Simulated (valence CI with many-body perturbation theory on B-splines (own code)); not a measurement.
# Fm⁶⁷⁺: calculated level list

Computed by relativistic CI+MBPT: five valence electrons over a frozen Dirac-Fock core [Ar] 3d10, radial functions for each j: 9 s, 9 p, 8 d, 6 f, 3 g, 1 h, with the one-electron correlation potential Σ1 (screened to all orders), the two-electron term Σ2, the three-electron term Σ3, Breit, model QED; selected single and double excitations, second order for the rest (own B-spline code, finite nucleus).

The last digits are not significant, and no measured levels were compared; by estimate large intervals hold to a few tenths of a per cent, small ones and those within an open d or f shell to about a per cent. Among the levels kept, up to 540 cm⁻¹ of a level comes from second order outside the variational space, and about a tenth of that is noise between levels of different J, which matters for small intervals.

Levels 1 to 45 of 58, with energies above the lowest level, (4s^2 4p1/2^2 4p3/2) J=3/2. "Leading %" is the weight of the configuration and term that name the level; weights of strongly mixed levels are sums over their largest components and can fall short. In the jj column 3d3/2^4 stands for four electrons in 3d with j = 3/2. Lifetimes count E1, E2, E3, M1 and M2 decay at the calculated energies, and are blank where another channel may lead or the interval is too uncertain; long ones can be off by a factor of two.

```
No.  Configuration  Term    J  E (eV)  Leading %  Lifetime                      Leading jj
  1        4s2 4p3   2P°  3/2     0.0         49                4s^2 4p1/2^2 4p3/2 (100 %)
  2     4s2 4p2 4d    2D  3/2   250.8         43   17.6 ps      4s^2 4p1/2^2 4d3/2 (100 %)
  3     4s2 4p2 4d    2D  5/2   359.2         36    911 fs       4s^2 4p1/2^2 4d5/2 (99 %)
  4        4s2 4p3   4S°  3/2   481.8         55    971 ps      4s^2 4p1/2 4p3/2^2 (100 %)
  5        4s2 4p3   2D°  5/2   489.7         99   2.83 ns       4s^2 4p1/2 4p3/2^2 (99 %)
  6        4s2 4p3   2P°  1/2   500.4         99   1.53 ns       4s^2 4p1/2 4p3/2^2 (99 %)
  7     4s2 4p2 4f   2F°  5/2   631.3         41   1.10 ps       4s^2 4p1/2^2 4f5/2 (99 %)
  8         4s 4p4    4P  5/2   656.7         67    633 fs       4s 4p1/2^2 4p3/2^2 (97 %)
  9     4s2 4p2 4f   2F°  7/2   665.0         37   2.02 ps       4s^2 4p1/2^2 4f7/2 (99 %)
 10         4s 4p4    2S  1/2   680.4         62    259 fs       4s 4p1/2^2 4p3/2^2 (94 %)
 11         4s 4p4    2P  3/2   682.2         46    140 fs       4s 4p1/2^2 4p3/2^2 (89 %)
 12     4s2 4p2 4d    4F  5/2   730.8         46   24.5 ps   4s^2 4p1/2 4p3/2 4d3/2 (99 %)
 13     4s2 4p2 4d    4F  3/2   732.2         40   1.36 ps   4s^2 4p1/2 4p3/2 4d3/2 (98 %)
 14     4s2 4p2 4d    4D  1/2   732.3         80   25.0 ps   4s^2 4p1/2 4p3/2 4d3/2 (99 %)
 15     4s2 4p2 4d    2G  7/2   739.3         56    107 ps   4s^2 4p1/2 4p3/2 4d3/2 (99 %)
 16     4s2 4p2 4d    2D  5/2   762.2         38   69.3 fs   4s^2 4p1/2 4p3/2 4d3/2 (97 %)
 17     4s2 4p2 4d    2D  3/2   765.9         35   47.7 fs   4s^2 4p1/2 4p3/2 4d3/2 (91 %)
 18     4s2 4p2 4d    2P  1/2   767.0         39   60.3 fs   4s^2 4p1/2 4p3/2 4d3/2 (95 %)
 19     4s2 4p2 4d    4D  7/2   827.2         48    299 ps  4s^2 4p1/2 4p3/2 4d5/2 (100 %)
 20     4s2 4p2 4d    2G  9/2   836.4         65   6.28 ns  4s^2 4p1/2 4p3/2 4d5/2 (100 %)
 21     4s2 4p2 4d    2P  3/2   838.2         47   1.21 ps   4s^2 4p1/2 4p3/2 4d5/2 (99 %)
 22     4s2 4p2 4d    2F  5/2   841.2         38   1.28 ps   4s^2 4p1/2 4p3/2 4d5/2 (99 %)
 23     4s2 4p2 4d    4P  5/2   855.3         40    394 fs   4s^2 4p1/2 4p3/2 4d5/2 (97 %)
 24     4s2 4p2 4d    2F  7/2   857.9         66    496 fs   4s^2 4p1/2 4p3/2 4d5/2 (98 %)
 25     4s2 4p2 4d    2D  3/2   861.9         60    732 fs   4s^2 4p1/2 4p3/2 4d5/2 (99 %)
 26     4s2 4p2 4d    2P  1/2   863.9         55    591 fs   4s^2 4p1/2 4p3/2 4d5/2 (98 %)
 27      4s 4p3 4d   4D°  5/2   904.4         29   7.36 ps   4s 4p1/2^2 4p3/2 4d3/2 (98 %)
 28      4s 4p3 4d   4D°  3/2   905.3         29   2.58 ps   4s 4p1/2^2 4p3/2 4d3/2 (98 %)
 29      4s 4p3 4d   4P°  1/2   905.8         48   9.37 ps   4s 4p1/2^2 4p3/2 4d3/2 (98 %)
 30      4s 4p3 4d   2F°  7/2   912.8         25   7.17 ps   4s 4p1/2^2 4p3/2 4d3/2 (97 %)
 31      4s 4p3 4d   2D°  3/2   927.0         33    255 fs   4s 4p1/2^2 4p3/2 4d3/2 (92 %)
 32      4s 4p3 4d   2F°  5/2   934.6         35    127 fs   4s 4p1/2^2 4p3/2 4d3/2 (95 %)
 33      4s 4p3 4d   4D°  1/2   935.6         45    156 fs   4s 4p1/2^2 4p3/2 4d3/2 (95 %)
 34        4s2 4p3   2P°  3/2   983.6         50    159 ps             4s^2 4p3/2^3 (98 %)
 35     4s2 4p 4d2   4G°  5/2   987.8         49    174 fs       4s^2 4p1/2 4d3/2^2 (95 %)
 36      4s 4p3 4d   4F°  9/2   999.0         51   15.4 ps   4s 4p1/2^2 4p3/2 4d5/2 (98 %)
 37      4s 4p3 4d   4D°  5/2  1013.7         29    535 fs   4s 4p1/2^2 4p3/2 4d5/2 (97 %)
 38     4s2 4p 4d2   2P°  1/2  1016.1         46   72.7 fs       4s^2 4p1/2 4d3/2^2 (95 %)
 39      4s 4p3 4d   4D°  7/2  1021.0         31    653 fs   4s 4p1/2^2 4p3/2 4d5/2 (95 %)
 40     4s2 4p 4d2   4F°  3/2  1021.2         14   77.9 fs       4s^2 4p1/2 4d3/2^2 (51 %)
 41     4s2 4p 4d2   4F°  3/2  1025.1         17   68.1 fs   4s 4p1/2^2 4p3/2 4d5/2 (49 %)
 42      4s 4p3 4d   4D°  7/2  1031.2         31    176 fs   4s 4p1/2^2 4p3/2 4d5/2 (93 %)
 43      4s 4p3 4d   2P°  1/2  1039.3         49    693 fs   4s 4p1/2^2 4p3/2 4d5/2 (98 %)
 44      4s 4p3 4d   2P°  3/2  1042.9         31    175 fs   4s 4p1/2^2 4p3/2 4d5/2 (93 %)
 45      4s 4p3 4d   2D°  5/2  1046.6         34    167 fs   4s 4p1/2^2 4p3/2 4d5/2 (92 %)
```

The ionisation energy to 4s2 4p2 3P_0 of the next ion comes out as 4840.7 eV (NIST: 4840 ± 40 eV (theoretical)). All 58 levels together are meant to be complete up to 1130.7 eV.

Time and hardware: the run behind this took 3.4 min of wall time on one thread of Arm Neoverse V2. The host was shared, so the time is rough.
